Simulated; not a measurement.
Reactions of `C[Se][BH][AlH2]`.

Calculated with an electronic-structure code (gas phase, PBE0-D4/def2-TZVP geometries, no zero-point term in ΔE). CCSD(T)/CBS adds triple-zeta CCSD(T) − MP2 to the extrapolated MP2 energy (def2 sets, frozen cores). This one scheme is used for every species, atoms too. Functionals use def2-TZVPP. Open shells (•) are unrestricted, without spin–orbit coupling. Spin–orbit coupling would lower the free atoms: a little for Al, B, C; clearly for Se. Bonds to Br, Se are less sure, by a few kJ/mol each and by 10 to 20 or more in all where they break to atoms, as the def2 sets lack core-valence functions. Scalar relativity is left out up to krypton. Each species was taken in one conformer, which may not be the lowest.

```
                                                            reaction  r2SCAN-D4 (kJ/mol)  HF/CBS(def2) (kJ/mol)  ωB97X-V (kJ/mol)
`C[Se][BH][AlH2]` + `O[SiH](O)Br` → `O[SiH](Br)[O][AlH2]` + `B[Se]C`                -180                   -211              -184
                  `C[Se][BH][AlH2]` + H–F → `F[BH][AlH2]` + `C[SeH]`                 -15                    -58               -29
                  `C[Se][BH][AlH2]` + H₂O → `O[BH][AlH2]` + `C[SeH]`                 -15                    -49               -28
        `C[Se][BH][AlH2]` + `ClBCl` → `C[Se]B(Cl)Cl` + `[BH2][AlH2]`                  47                     39                41
            `C[Se][BH][AlH2]` + `CC=N` → `C[Se]CC=N` + `[BH2][AlH2]`                 161                    141               146
`C[Se][BH][AlH2]` + `OC[SiH](F)F` → `F[SiH](F)C[O][AlH2]` + `B[Se]C`                -158                   -179              -160
                     `C[Se][BH][AlH2]` + HCl → `C[Se]BCl` + `[AlH3]`                 -95                   -107               -97
 `C[Se][BH][AlH2]` + `C[NH][AlH2]` → `C[N]([AlH2])[AlH2]` + `B[Se]C`                -100                   -107              -101
                `C[Se][BH][AlH2]` + SiH₄ → `C[Se]B[SiH3]` + `[AlH3]`                  -5                     -5                -7
                      `C[Se][BH][AlH2]` → Al• + B• + C• + 6 H• + Se•                3152                   2351              3139
```

Question: Give the CCSD(T)/CBS values in the same order. (Best estimate.)

Answer: The calculation gave: -185, -9, -12, 44, 152, -159, -92, -103, -6, 3130 kJ/mol.

Largest T1 diagnostic: 0.018, for Al•.

Wall-clock times of runs on species here (2 to 12 atoms): PBE0-D4/def2-TZVPP single point (23 runs), 0.15 to 4.8 s each on 2 to 4 threads; r2SCAN-D4/def2-TZVPP single point (23 runs), 0.45 to 8 s each on 2 to 4 threads; wB97X-V/def2-TZVPP single point (23 runs), 0.4 to 12 s each on 2 to 4 threads; CCSD(T)/def2-TZVPP single point (23 runs), 0.25 s to 8.2 min each on 2 to 4 threads, plus one NVIDIA H100 GPU for one of the runs; PBE0-D4/def2-TZVP relaxation (23 runs), 0.65 s to 2.1 min each on 2 to 4 threads; PBE0-D4/def2-TZVP vibrational analysis (18 runs), 0.8 s to 3.5 min each on 2 to 4 threads. They ran on various AMD EPYC, Arm Neoverse and Intel Xeon processors (where recorded). Some hosts and some GPUs were shared with other jobs. The program was a development build.
